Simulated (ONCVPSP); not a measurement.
**Building the ONCV potential for Md (PBE, scalar-relativistic).**

ONCVPSP 4.0.1 was run on this input:

```
# ATOM AND REFERENCE CONFIGURATION
# atsym  z   nc   nv     iexc    psfile
  Md 101.00   13    5        4      upf
#
#   n    l    f
    1    0    2.00
    2    0    2.00
    2    1    6.00
    3    0    2.00
    3    1    6.00
    3    2   10.00
    4    0    2.00
    4    1    6.00
    4    2   10.00
    4    3   14.00
    5    0    2.00
    5    1    6.00
    5    2   10.00
    5    3   12.50
    6    0    2.00
    6    1    6.00
    6    2    0.50
    7    0    2.00
#
# PSEUDOPOTENTIAL AND OPTIMIZATION
# lmax
    3
#
#   l,   rc,      ep,       ncon, nbas, qcut
    0    1.65    0.00    4    7    9.60
    1    1.60    0.00    5    8    5.50
    2    3.15    0.00    4    8    3.90
    3    1.10    0.00    5    9   13.40
#
# LOCAL POTENTIAL
# lloc, lpopt,  rc(5),   dvloc0
    4    5    1.00    4.00
#
# VANDERBILT-KLEINMAN-BYLANDER PROJECTORs
# l, nproj, debl
    0    2    1.30
    1    1    2.60
    2    2    2.30
    3    2    1.30
#
# MODEL CORE CHARGE
# icmod, fcfact, rcfact
    3    3.75    1.05
#
# LOG DERIVATIVE ANALYSIS
# epsh1, epsh2, depsh
   -4.00    5.00    0.02
#
# OUTPUT GRID
# rlmax, drl
    6.00    0.01
#
# TEST CONFIGURATIONS
# ncnf
    4
# nvcnf
#   n    l    f
    5
    5    3   13.00
    6    0    2.00
    6    1    6.00
    6    2    0.00
    7    0    2.00
#
    5
    5    3   13.00
    6    0    2.00
    6    1    6.00
    6    2    0.00
    7    0    1.00
#
    5
    5    3   13.00
    6    0    2.00
    6    1    6.00
    6    2    0.00
    7    0    0.00
#
    6
    5    3   13.00
    6    0    2.00
    6    1    6.00
    6    2    0.00
    7    0    0.00
    7    1    1.00
#
```

Command:

```bash
oncvpsp.x < Md.dat > Md.out
```

Output (shortened: citation, most of the input echo, consistency checks and plot data are left out):

```
ONCVPSP  (Optimized Norm-Conservinng Vanderbilt PSeudopotential)
scalar-relativistic version 4.0.1

#   n    l    f        energy (Ha)
    1    0    2.00    -5.3909677E+03
    2    0    2.00    -1.0460106E+03
    2    1    6.00    -8.3411788E+02
    3    0    2.00    -2.7169583E+02
    3    1    6.00    -2.1419348E+02
    3    2   10.00    -1.7194041E+02
    4    0    2.00    -7.2847516E+01
    4    1    6.00    -5.4174470E+01
    4    2   10.00    -3.8071615E+01
    4    3   14.00    -2.1891733E+01
    5    0    2.00    -1.6849922E+01
    5    1    6.00    -1.0853387E+01
    5    2   10.00    -5.3128651E+00
    5    3   12.50    -2.9400082E-01
    6    0    2.00    -2.3662790E+00
    6    1    6.00    -9.9732170E-01
    6    2    0.50    -3.6319546E-02
    7    0    2.00    -1.6982873E-01

Reference configufation results
  iterations    35
  all-electron total energy (Ha)   -3.56538904D+04

Begin loop to  construct optimized pseudo wave functions
and semi-local pseudopoentials for all angular momenta

Calculating optimized projector #   1

 for l=   0

    Fraction of norm inside rc  0.865898
    Optimizing pswf for qcut=   9.61 a_B^-1,  ecut=  46.19 Ha
    Residual kinetic energy error=  1.29D-07 Ha
 ERROR pspot:  first pseudo wave function has node,          program will stop
 ERROR pspot: try changing psp parameters for this l
```

The run stopped because the optimised pseudo-wave of the first projector has a node, so the radial equation cannot be inverted for a potential.

The run took about 0.28 s on one core of a shared server CPU.
